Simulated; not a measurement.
Correlation energies from several functionals, in hartree. Species: Rf3+ [Rn] 5f14 7s1; N [He] 2s2 2p3. All-electron calculation, non-relativistic Kohn-Sham, PBE, spin-polarised, spherical densities, point nucleus. Program: a radial shooting solver on a logarithmic mesh with Libxc functionals. Every spin shell is full or empty, so the densities are truly spherical. Functionals are evaluated on that one density, not self-consistently.

functional     Rf3+         N
PW92        -11.073  -0.42616
VWN5        -11.116  -0.42858
PZ          -11.088  -0.42060
Chachiyo    -10.965  -0.41254
PBEsol      -7.4154  -0.21466
LYP         -5.6730  -0.19242
P86         -7.4560  -0.19573
PW91        -7.1318  -0.19689
TPSS        -6.6610  -0.18346
revTPSS     -6.7051  -0.19172
r2SCAN      -6.7341  -0.18149
B95         -8.3685  -0.19051

Of two timed runs behind this, the shorter took 0.15 s of wall time and the longer 0.52 s, on one thread (processor not recorded).
